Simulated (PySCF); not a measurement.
# Simulated absorption spectrum

(H2Ga-mu-TeMe)2, C₂H₁₀Ga₂Te₂.
Z-matrix (Å and degrees, PBE0-D3(BJ)/def2-SVP geometry), rows numbered from 1:
```
Ga
H   1  1.5655
H   1  1.5723  2  128.39
Te  1  2.7048  2  106.99  3   127.19
C   4  2.1655  1   95.98  2  -169.69
Ga  4  2.7043  1   79.10  2    95.88
H   6  1.5721  4  105.76  1   124.82
H   6  1.5657  4  107.00  1   -95.49
Te  1  2.7025  2  107.36  3  -127.56
C   9  2.1656  1   95.45  2   169.61
H   5  1.0967  4  107.78  1   136.85
H   5  1.0968  4  109.09  1    17.32
H   5  1.0969  4  108.87  1  -103.60
H  10  1.0967  9  107.75  1  -142.95
H  10  1.0969  9  108.87  1   -23.42
H  10  1.0968  9  109.04  1    97.51
```

Computed with PySCF, TDDFT wB97X-D/def2-SVPD, vertical, gas phase, core orbitals frozen in the response, def2 core potentials past Kr. Spin–orbit coupling is left out.

Broadening: Gaussians 0.4 eV wide at half height, area fixed by f = 4.319×10⁻⁹ ∫ε dν̃. The cross-section is σ = 3.8235×10⁻²¹ ε cm², given in Mb (10⁻¹⁸ cm²). The width is an assumption, not a result. The curve ends short of the highest state used, and states not computed would add to its high-energy end.

```json
{"λ (nm)": "202.9", "σ (Mb)": "133.76"}
{"λ (nm)": "204.4", "σ (Mb)": "106.94"}
{"λ (nm)": "205.9", "σ (Mb)": "80.65"}
{"λ (nm)": "207.5", "σ (Mb)": "56.20"}
{"λ (nm)": "209.0", "σ (Mb)": "38.03"}
{"λ (nm)": "210.5", "σ (Mb)": "24.60"}
{"λ (nm)": "212.1", "σ (Mb)": "14.83"}
{"λ (nm)": "213.6", "σ (Mb)": "8.99"}
{"λ (nm)": "215.1", "σ (Mb)": "5.45"}
{"λ (nm)": "216.7", "σ (Mb)": "3.39"}
{"λ (nm)": "218.2", "σ (Mb)": "2.49"}
{"λ (nm)": "219.7", "σ (Mb)": "2.22"}
{"λ (nm)": "221.3", "σ (Mb)": "2.36"}
{"λ (nm)": "222.8", "σ (Mb)": "2.72"}
{"λ (nm)": "224.3", "σ (Mb)": "3.21"}
{"λ (nm)": "225.9", "σ (Mb)": "3.78"}
{"λ (nm)": "227.4", "σ (Mb)": "4.29"}
{"λ (nm)": "229.0", "σ (Mb)": "4.76"}
{"λ (nm)": "230.5", "σ (Mb)": "5.13"}
{"λ (nm)": "232.0", "σ (Mb)": "5.43"}
{"λ (nm)": "233.6", "σ (Mb)": "5.69"}
{"λ (nm)": "235.1", "σ (Mb)": "5.92"}
{"λ (nm)": "236.6", "σ (Mb)": "6.14"}
{"λ (nm)": "238.2", "σ (Mb)": "6.38"}
{"λ (nm)": "239.7", "σ (Mb)": "6.60"}
{"λ (nm)": "241.2", "σ (Mb)": "6.78"}
{"λ (nm)": "242.8", "σ (Mb)": "6.89"}
{"λ (nm)": "244.3", "σ (Mb)": "6.90"}
{"λ (nm)": "245.8", "σ (Mb)": "6.77"}
{"λ (nm)": "247.4", "σ (Mb)": "6.48"}
{"λ (nm)": "248.9", "σ (Mb)": "6.07"}
{"λ (nm)": "250.5", "σ (Mb)": "5.50"}
{"λ (nm)": "252.0", "σ (Mb)": "4.90"}
{"λ (nm)": "253.5", "σ (Mb)": "4.25"}
{"λ (nm)": "255.1", "σ (Mb)": "3.55"}
{"λ (nm)": "256.6", "σ (Mb)": "2.92"}
{"λ (nm)": "258.1", "σ (Mb)": "2.35"}
{"λ (nm)": "259.7", "σ (Mb)": "1.81"}
{"λ (nm)": "261.2", "σ (Mb)": "1.39"}
{"λ (nm)": "262.7", "σ (Mb)": "1.04"}
{"λ (nm)": "264.3", "σ (Mb)": "0.75"}
{"λ (nm)": "265.8", "σ (Mb)": "0.54"}
{"λ (nm)": "267.3", "σ (Mb)": "0.38"}
{"λ (nm)": "268.9", "σ (Mb)": "0.26"}
{"λ (nm)": "270.4", "σ (Mb)": "0.17"}
{"λ (nm)": "272.0", "σ (Mb)": "0.11"}
{"λ (nm)": "273.5", "σ (Mb)": "0.07"}
{"λ (nm)": "275.0", "σ (Mb)": "0.05"}
{"λ (nm)": "276.6", "σ (Mb)": "0.03"}
{"λ (nm)": "278.1", "σ (Mb)": "0.02"}
{"λ (nm)": "279.6", "σ (Mb)": "0.01"}
{"λ (nm)": "281.2", "σ (Mb)": "0.01"}
{"λ (nm)": "282.7", "σ (Mb)": "0.00"}
{"λ (nm)": "284.2", "σ (Mb)": "0.00"}
{"λ (nm)": "285.8", "σ (Mb)": "0.00"}
{"λ (nm)": "287.3", "σ (Mb)": "0.00"}
```

Question: Where are the band maxima, and which computed states make them?

Answer: 244 nm (5.09 eV), ε about 1800, made up of S2 (54%), S3 (31%) and S6 (14%) (ε in L mol⁻¹ cm⁻¹; maxima over ε = 5, shares over 10%). At its high-energy end, 6.11 eV, the curve is still rising (ε about 35000, from S10 and S11). The states used: S1 4.92 eV (f 0.0000); S2 5.03 eV (f 0.015); S3 5.06 eV (f 0.0083); S4 5.14 eV (f 0.0005); S5 5.21 eV (f 0.0000); S6 5.38 eV (f 0.016); S7 5.59 eV (f 0.0000); S8 5.78 eV (f 0.0008); S9 5.90 eV (f 0.0019); S10 6.14 eV (f 0.091); S11 6.25 eV (f 0.602); S12 6.38 eV (f 0.018); S13 6.44 eV (f 0.0002); S14 6.64 eV (f 0.0042); S15 6.71 eV (f 0.0009).

Question: On this curve, what absorbance would a 10⁻⁴ mol/L sample give at 248 nm over a 1 cm path?

Answer: 248 nm is 4.999 eV, where ε is about 1700 L mol⁻¹ cm⁻¹, so A = ε c l ≈ 0.17 (Beer–Lambert, with the gas-phase spectrum and the assumed width).

Question: Coming from long wavelengths, where does ε first pass 100 L mol⁻¹ cm⁻¹?

Answer: At about 267 nm (4.64 eV), 0.28 eV below S1.

Question: What would ε be at 5.09 eV, the highest of these maxima, with half the width (0.2 eV)?

Answer: About 2730 L mol⁻¹ cm⁻¹ against 1810, a factor of about 1.5; a lone state at its own centre would give exactly 2.

The vertical ionisation energy (ΔSCF) is 8.46 eV, 1.75 eV above S15.

Time: 16 min (with the writing of density and orbital grids); peak memory 1.6 GiB. Hardware: one thread of an Intel Xeon at 2.50 GHz, no GPU (shared host).

One conformer stands for the species.
